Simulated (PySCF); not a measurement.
Isomers of C4H8N2Si2.

All values: CAM-B3LYP/def2-SVPD (PySCF) at GFN2-xTB geometries, gas phase, one conformer each. Core orbitals are frozen in the response; Δα² is half the sum of the squared differences of the principal polarisabilities.

Question: Rank by dipole moment, highest first.
A. `[SiH2]1Cc2cncn2[SiH2]1`
B. `[CH2:1]=[C:2]1[CH2:3][SiH2:4][NH:5][Si@@H:6]1[C:7]#[N:8]` with C1–C2–C3–Si4 147°, C2–C3–Si4–N5 25°, C3–Si4–N5–Si6 -13°, Si4–N5–Si6–C7 115°
C. `[CH2:1]=[N:2][SiH2:3][SiH2:4]/[CH:5]=[CH:6]\[C:7]#[N:8]` with C1–N2–Si3–Si4 109°, N2–Si3–Si4–C5 -3°, Si3–Si4–C5–C6 -63°
D. `[CH2:1]=[N:2][C@H:3]1[SiH2:4][C@@H:5]([C:6]#[N:7])[SiH2:8]1` with C1–N2–C3–Si4 129°, N2–C3–Si4–C5 128°, C3–Si4–C5–C6 -132°, Si4–C5–Si8–C3 12°, N2–C3–Si8–C5 -128°
E. `[N:1]#[C:2][C@@H:3]1[CH:4]=[C:5]1[N:6]([SiH3:7])[SiH3:8]` with C4–C5–N6–Si7 3°
F. `[CH3:1][SiH2:2][C:3]([SiH3:4])([C:5]#[N:6])[C:7]#[N:8]` with C1–Si2–C3–Si4 61°

Answer: D (5.87 D), F (5.31 D), E (5.05 D), A (4.14 D), B (3.97 D), C (2.40 D).

Question: Rank by polarisability anisotropy Δα, lowest first.
A. `CC1=C[SiH2]N[Si@H]1C#N`
B. `[CH2:1]=[N:2][C@H:3]1[SiH2:4][C@@H:5]([C:6]#[N:7])[SiH2:8]1` with C1–N2–C3–Si4 129°, N2–C3–Si4–C5 128°, C3–Si4–C5–C6 -132°, Si4–C5–Si8–C3 12°, N2–C3–Si8–C5 -128°
C. `[CH3:1][C:2]#[C:3][SiH2:4][Si@@H:5]([NH2:6])[C:7]#[N:8]` with C3–Si4–Si5–N6 -36°, Si4–Si5–N6–H 35° and 178°
D. `[CH2:1]=[C:2]1[CH2:3][SiH2:4][NH:5][Si@@H:6]1[C:7]#[N:8]` with C1–C2–C3–Si4 147°, C2–C3–Si4–N5 25°, C3–Si4–N5–Si6 -13°, Si4–N5–Si6–C7 115°
E. `[CH3:1][SiH2:2][C:3]([SiH3:4])([C:5]#[N:6])[C:7]#[N:8]` with C1–Si2–C3–Si4 61°
F. `[CH2:1]=[N:2][SiH2:3][SiH2:4]/[CH:5]=[CH:6]\[C:7]#[N:8]` with C1–N2–Si3–Si4 109°, N2–Si3–Si4–C5 -3°, Si3–Si4–C5–C6 -63°

Answer: E (1.98 Å³), D (3.75 Å³), F (4.43 Å³), A (5.19 Å³), C (5.44 Å³), B (6.43 Å³).

All values together:

| SMILES | μ (D) | HOMO (eV) | LUMO (eV) | α (Å³) | Δα (Å³) |
| --- | --- | --- | --- | --- | --- |
| N#C[C@@H]1C=C1N([SiH3])[SiH3] | 5.05 | -8.20 | 0.50 | 15.59 | 4.86 |
| C=C1C[SiH2]N[Si@@H]1C#N | 3.97 | -9.04 | 0.11 | 15.28 | 3.75 |
| CN[SiH2]C#C[SiH2]C#N | 3.81 | -8.47 | -0.03 | 16.32 | 7.97 |
| C=C[C@@H]1[SiH2]N[Si@@H]1C#N | 3.97 | -8.36 | -0.26 | 15.71 | 3.81 |
| CC#C[SiH2][Si@@H](N)C#N | 4.38 | -9.20 | 0.00 | 16.54 | 5.44 |
| C=N[C@H]1[SiH2][C@H](C#N)[SiH2]1 | 5.28 | -9.05 | 0.11 | 16.28 | 7.87 |
| CC1=C[SiH2]N[Si@H]1C#N | 3.82 | -9.15 | 0.17 | 15.24 | 5.19 |
| C#C[Si@]([SiH3])(C#N)NC | 4.53 | -8.84 | -0.14 | 16.22 | 2.54 |
| C[SiH2]C([SiH3])(C#N)C#N | 5.31 | -10.12 | 0.34 | 15.31 | 1.98 |
| c1ncn2c1C[SiH2][SiH2]2 | 4.14 | -7.64 | 0.29 | 15.74 | 6.49 |
| C=N[C@H]1[SiH2][C@@H](C#N)[SiH2]1 | 5.87 | -8.90 | 0.11 | 16.29 | 6.43 |
| C=N[SiH2][SiH2]/C=C\C#N | 2.40 | -8.45 | -0.90 | 16.36 | 4.43 |

Conformers: `[N:1]#[C:2][C@@H:3]1[CH:4]=[C:5]1[N:6]([SiH3:7])[SiH3:8]` with C4–C5–N6–Si7 3°; `[CH2:1]=[C:2]1[CH2:3][SiH2:4][NH:5][Si@@H:6]1[C:7]#[N:8]` with C1–C2–C3–Si4 147°, C2–C3–Si4–N5 25°, C3–Si4–N5–Si6 -13°, Si4–N5–Si6–C7 115°; `[CH3:1][NH:2][SiH2:3][C:4]#[C:5][SiH2:6][C:7]#[N:8]` with C1–N2–Si3–C4 176°; `[CH2:1]=[CH:2][C@@H:3]1[SiH2:4][NH:5][Si@@H:6]1[C:7]#[N:8]` with C1–C2–C3–Si4 -128°; `[CH3:1][C:2]#[C:3][SiH2:4][Si@@H:5]([NH2:6])[C:7]#[N:8]` with C3–Si4–Si5–N6 -36°, Si4–Si5–N6–H 35° and 178°; `[CH2:1]=[N:2][C@H:3]1[SiH2:4][C@H:5]([C:6]#[N:7])[SiH2:8]1` with C1–N2–C3–Si4 132°, N2–C3–Si4–C5 96°, C3–Si4–C5–C6 132°, Si4–C5–Si8–C3 -12°, N2–C3–Si8–C5 -96°; `[CH:1]#[C:2][Si@:3]([SiH3:4])([C:5]#[N:6])[NH:7][CH3:8]` with C2–Si3–N7–C8 60°; `[CH3:1][SiH2:2][C:3]([SiH3:4])([C:5]#[N:6])[C:7]#[N:8]` with C1–Si2–C3–Si4 61°; `[CH2:1]=[N:2][C@H:3]1[SiH2:4][C@@H:5]([C:6]#[N:7])[SiH2:8]1` with C1–N2–C3–Si4 129°, N2–C3–Si4–C5 128°, C3–Si4–C5–C6 -132°, Si4–C5–Si8–C3 12°, N2–C3–Si8–C5 -128°; `[CH2:1]=[N:2][SiH2:3][SiH2:4]/[CH:5]=[CH:6]\[C:7]#[N:8]` with C1–N2–Si3–Si4 109°, N2–Si3–Si4–C5 -3°, Si3–Si4–C5–C6 -63°.

Timing: 12 timed runs behind this (TDDFT CAM-B3LYP/def2-SVPD; inputs of 16 atoms) took 76 s to 1.9 min of wall time each (median 1.8 min), on one thread of Arm Neoverse N1 or Arm Neoverse V1. The hosts were shared with other jobs, which can slow a run.
